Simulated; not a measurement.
Correlation energies from several functionals, in hartree. Species: Si4+ [Ne]; Hs2+ [Rn] 5f14 6d5 7s1; Ga2+ [Ar] 3d10 4s1. Calculated with a radial shooting solver on a logarithmic mesh with Libxc functionals: non-relativistic Kohn-Sham, exchange-only PBE, spin-polarised, spherical densities, point nucleus. Every spin shell is full or empty, so the densities are truly spherical. Functionals are evaluated on that one density, not self-consistently.

| functional | Si4+ | Hs2+ | Ga2+ |
|---|---|---|---|
| PW92 | -0.87655 | -11.557 | -2.6608 |
| VWN5 | -0.88107 | -11.602 | -2.6736 |
| PZ | -0.87389 | -11.567 | -2.6560 |
| Wigner | -0.53527 | -5.6337 | -1.5306 |
| Chachiyo | -0.86176 | -11.440 | -2.6211 |
| PBE | -0.38934 | -6.9894 | -1.4016 |
| PBEsol | -0.45937 | -7.7690 | -1.6046 |
| P86 | -0.44371 | -7.8080 | -1.5889 |
| PW91 | -0.43310 | -7.4735 | -1.5241 |
| AM05 | -0.79140 | -10.968 | -2.4541 |
| OP (B88) | -0.43379 | -5.8054 | -1.3718 |
| TPSS | -0.39276 | -6.9787 | -1.4035 |
| revTPSS | -0.40158 | -7.0241 | -1.4238 |
| r2SCAN | -0.38193 | -7.0448 | -1.4203 |
| B95 | -0.46936 | -8.7513 | -1.6869 |

Cost: 3 timed runs behind this needed 0.06 to 0.24 s of wall time each, on one thread (processor not recorded).
